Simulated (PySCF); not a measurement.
C$_{4}$H$_{5}$, doublet, geometry from GFN2-xTB.

Here is a job for PySCF.
```python
from pyscf import gto, scf, dft

mol = gto.M(
    atom='''
C     0.846922    1.666202   -0.087472
C     0.098797    0.626242    0.042347
C    -0.689093   -0.455535    0.180704
C    -0.314503   -1.747230   -0.104834
H     1.478742    2.032736    0.712299
H     0.890577    2.241590   -1.004097
H    -1.695126   -0.277397    0.547122
H     0.671379   -1.971071   -0.469908
H    -0.998312   -2.563934    0.030112
''',
    basis='3-21g',
    charge=0,
    spin=1,
    verbose=4,
)

mf = dft.UKS(mol)
mf.xc = 'pbe'
mf.kernel()
```

Question: What is the computed <S^2> (PBE/3-21G (PySCF))?

Answer: 0.764

Question: Estimate the Mulliken (on the basis functions themselves) charges in atom order that PBE/3-21G returns for this input.

Answer: C1 -0.54, C2 0.19, C3 -0.37, C4 -0.37, H5 0.22, H6 0.22, H7 0.23, H8 0.20, H9 0.20

These values belong to the state on which the SCF converged, which isn't shown to be the lowest.
